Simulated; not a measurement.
Compare A (`BC(F)C[SiH3]`) with its isomer B (`CB(C)[SiH2]F`).

Gas-phase electronic energies from the program, PBE0-D4/def2-TZVP geometries. CBS: MP2 limit from def2 TZ/QZ plus the TZ coupled-cluster correction, frozen cores. DFT in def2-TZVPP. B3LYP here is the variant with VWN-RPA as its local correlation; programs differ in this. One conformer a species, not always the lowest.

Question: Which is lower in electronic energy at CCSD(T)/CBS, and by how much? (Estimate.)

Answer: the program gave: B, by 260.2 kJ/mol.

Question: Give E(B) − E(A) in kJ/mol with CCSD/def2-TZVPP, LDA (SPW92), r2SCAN-D4, CCSD(T)/def2-TZVPP, B3LYP-D4, PBE-D4, CCSD(T)/def2-SVP. (An estimate is asked.)

Answer: Computed: CCSD/def2-TZVPP -257.1, LDA (SPW92) -249.3, r2SCAN-D4 -260.8, CCSD(T)/def2-TZVPP -254.6, B3LYP-D4 -257.4, PBE-D4 -254.8, CCSD(T)/def2-SVP -233.0. None reverses the order clearly.

Question: Does the order hold for the free energy at 298.15 K (harmonic terms from PBE0-D4)? (Estimate.)

Answer: The calculation gave: Yes: G(B) − G(A) = -255.6 kJ/mol, for one conformer each. Modes under 60 cm⁻¹, often nearly free rotors, make the harmonic entropy too high.

Largest T1 diagnostic: 0.012.

From BLYP to BHLYP (50 % exact exchange), in def2-TZVPP and without D4, E(B) − E(A) moves by −3.5 kJ/mol. Leaving LDA and LC-ωPBE aside and taking each functional with its dispersion term where it has one, the values, not all of them listed here, spread over 20.7 kJ/mol, from B97M-V to revPBE-D4. LDA lies +6.7 kJ/mol from PBE without D4.

Wall-clock times of runs on species here (13 atoms): revPBE-D4/def2-TZVPP single point (2 runs), 1.8 to 3.9 s each; PBE0-D4/def2-TZVPP single point (2 runs), 2.5 to 6.5 s each; B97M-V/def2-TZVPP single point (2 runs), 6 to 19 s each; CCSD(T)/def2-TZVPP single point (2 runs), 2 to 6.1 min each. They ran on 4 threads of Intel Xeon Platinum 8488C (where recorded). Some hosts were shared, and the program was a development build.
